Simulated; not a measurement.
Reactions of CH$_{6}$FNSi (`NC(F)[SiH3]`).

Isolated molecules relaxed with PBE0-D4/def2-TZVP; ΔE leaves out vibrations. CCSD(T)/CBS adds triple-zeta CCSD(T) − MP2 to the extrapolated MP2 energy (def2 sets, frozen cores). This one scheme is used for every species. Double bonds are as drawn, so ΔE can hold a change between cis and trans. def2 core potentials past Kr. For Br, In, Se outer-core shells are correlated without core-valence functions, which leaves a few kJ/mol of doubt a bond. Scalar relativity is left out up to krypton. One conformer a species, not always the lowest.

| reaction | CCSD(T)/CBS(def2) (eV) |
| --- | --- |
| `NC(F)[SiH3]` + `C/N=C(/C)Cl` → `NC(F)[SiH2]Cl` + `C/C=N/C` | ? |
| `NC(F)[SiH3]` + `O[SiH3]` → `FC([SiH3])O[SiH3]` + NH₃ | 0.22 |
| `NC(F)[SiH3]` + H₂S → `NC([SiH3])S` + H–F | -0.20 |
| `NC(F)[SiH3]` + `[OH][Al]([OH])[Cl]` → `[OH][Al]([Cl])[O][SiH3]` + `NCF` | -1.39 |
| `NC(F)[SiH3]` → `N[SiH2]CF` | -0.87 |
| `NC(F)[SiH3]` → `[CH]F` + `N[SiH3]` | ? |
| `NC(F)[SiH3]` + `NC[SeH]` → `NC[Se][SiH3]` + `NCF` | ? |
| `NC(F)[SiH3]` + `N[SiH3]` → `NC([SiH3])N[SiH3]` + H–F | 0.10 |
| `NC(F)[SiH3]` → `NC[SiH2]F` | -2.00 |
| `NC(F)[SiH3]` + `[OH][In]([SH])[Br]` → `[SiH3][O][In]([SH])[Br]` + `NCF` | -1.34 |

Question: Fill in the missing values. (An estimate is asked.)

Answer: the program gave: `NC(F)[SiH3]` + `C/N=C(/C)Cl` → `NC(F)[SiH2]Cl` + `C/C=N/C`: -1.31 eV; `NC(F)[SiH3]` → `[CH]F` + `N[SiH3]`: +3.11 eV; `NC(F)[SiH3]` + `NC[SeH]` → `NC[Se][SiH3]` + `NCF`: -1.01 eV.

Largest T1 diagnostic: 0.018, for `[CH]F`.

Wall times of runs on species here (2 to 15 atoms): PBE0-D4/def2-TZVP relaxation (22 runs), 0.6 to 48 s each on 2 to 4 threads, plus one NVIDIA H100 GPU for 3 of the runs; PBE0-D4/def2-TZVP vibrational analysis (16 runs), 1.2 s to 3.1 min each on 2 to 4 threads. They ran on various AMD EPYC and Arm Neoverse processors (where recorded). Some hosts and some GPUs were shared with other jobs. The program was a development build.
